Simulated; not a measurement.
Problem. Coulomb parameter of the 3d shell of neutral iron in the model configuration [Ar] 3d4.5 4s2 4p1.5, as a second difference U = [E(n + 0.5) + E(n - 0.5) - 2 E(n)] / (0.5)^2 with all orbitals relaxed. "Bare": the charge of the atom changes with n. "Screened": the 4p shell takes up the change at fixed total charge, which measures U(3d,3d) + U(4p,4p) - 2 U(3d,4p). All-electron calculation, Dirac Kohn-Sham, LDA (Slater exchange, Perdew-Wang correlation), spin-unpolarised, spherical densities, finite nucleus; open shells are shared between the two j in proportion to 2j + 1; Fermi nuclear charge, rms radius 3.7377 fm. Program: a radial shooting solver on a logarithmic mesh with Libxc functionals. Estimate both.

Solution. U(bare) = 14.009 eV, U(screened by 4p) = 6.181 eV, against the Slater integral F0(3d,3d) = 25.251 eV with frozen orbitals. The step up makes a negative ion, whose loosely bound charge lowers the bare value.

Timing: 5 timed runs behind this took 0.1 to 0.11 s of wall time each (median 0.1 s), on one thread (processor not recorded).
